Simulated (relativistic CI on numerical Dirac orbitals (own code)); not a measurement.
Method of calculation: Dirac-Coulomb-Breit CI, separate exchange-only KLI orbitals for each configuration, a model potential for QED, unscaled Slater integrals (own radial code, finite nucleus).

The strongest absorption lines from the ground level of an ion, among the configurations computed and to levels below about 38300 eV (vacuum wavelength in nm, gf): 0.04009 (0.21), 0.05001 (0.13), 0.05002 (0.15), 0.05060 (0.91), 0.05390 (0.11), 0.05411 (0.38), 0.18451 (0.33), 0.18457 (0.63).

(1) Which ion is it?
A. Fm XCVIII
B. Fm XCVI
C. Lv CXII
D. Fm XCIV

Answers

(1) B. Fm XCVI has 5 electrons and the ground level 2s²2p ²P°1/2; the strongest line goes to 2s²3d ²D3/2. The pattern of lines fixes the number of electrons, and along that sequence the line energies rise steadily with the charge (about as its square where n changes within one kind of shell, about linearly where n is kept but much faster in heavy ions where fine structure, which grows about as Z⁴, sets the gap, and irregularly where shells cross), which fixes Z. Configurations outside the model, such as inner-shell arrays, can give stronger lines. At this charge energies of transitions that change n are usually good to better than 1 %, and those within a shell (Δn = 0) to a few per cent.

LS names give the leading component of a level, which can be under half, so a name can repeat, a term be missing and a line seem to break the LS rules.

The run behind this took 1.2 s (wall time) on one thread (processor not recorded).
